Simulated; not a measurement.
Basis sets compared for fac-Cr(CNMe)3(CO)3 (C₉H₉CrN₃O₃). Total charge 0; singlet. Geometry r2SCAN-D4/def2-SVP. The program on 2 threads of AMD EPYC 7R13 on a shared host and a share (18 GiB) of an NVIDIA H100 80GB HBM3; times are rough, and most runs start from earlier orbitals.

```xyz
25

C     0.392    0.869    1.268
C     2.336    2.211    2.319
C    -2.589   -1.050   -0.112
C     0.030   -1.588    0.110
C     1.467   -3.666   -0.439
C    -2.241    1.327    1.014
C    -0.830    0.677   -1.174
C    -0.584    1.757   -3.511
C    -1.405   -0.862    2.257
Cr   -1.132   -0.107    0.573
N     1.310    1.471    1.708
N     0.724   -2.506   -0.162
N    -0.667    1.161   -2.241
O    -3.494   -1.635   -0.537
O    -2.930    2.217    1.289
O    -1.576   -1.331    3.303
H     2.580    1.792    3.309
H     2.029    3.261    2.455
H     3.250    2.195    1.703
H     0.924   -4.316   -1.144
H     1.653   -4.237    0.486
H     2.441   -3.408   -0.887
H    -0.996    2.779   -3.487
H    -1.154    1.172   -4.252
H     0.464    1.814   -3.848
```

Single mean-field runs in def2-TZVP are fitted with def2-universal-jkfit. The restricted singlet is unstable towards broken spin symmetry in Hartree–Fock (as tested in another run); at PBE-D4/def2-SVP, PBE-D4/def2-TZVP, PBE0-D4/def2-SVP, PBE0-D4/def2-TZVP this wasn't settled. No other spin state of charge 0 was run. Another isomer (singlet) lies 1.13 eV lower at PBE0-D4/def2-TZVP; other spin states weren't run for this one.

Binding counts from free atoms (C triplet, Cr septet, N quartet, O triplet, H doublet) in the same basis, without a counterpoise term.

```
           level  functions  energy (Eh)  HOMO (eV)  LUMO (eV)  binding per atom (eV)  wall time
 PBE-D4/def2-SVP        286   -1781.0982      -4.23      -0.50                   5.07      4.6 s
PBE0-D4/def2-SVP        286   -1781.0501      -5.22       0.42                   4.80        5 s
```

Question: Estimate the rows for PBE-D4/def2-TZVP (with forces), PBE0-D4/def2-TZVP.

Answer: 
```json
{"level": "PBE-D4/def2-TZVP (with forces)", "functions": "564", "energy (Eh)": "-1782.0755", "HOMO (eV)": "-4.45", "LUMO (eV)": "-0.76", "binding per atom (eV)": "5.00", "wall time": "7.5 s"}
{"level": "PBE0-D4/def2-TZVP", "functions": "564", "energy (Eh)": "-1782.0204", "HOMO (eV)": "-5.38", "LUMO (eV)": "0.19", "binding per atom (eV)": "4.73", "wall time": "8.5 s"}
```
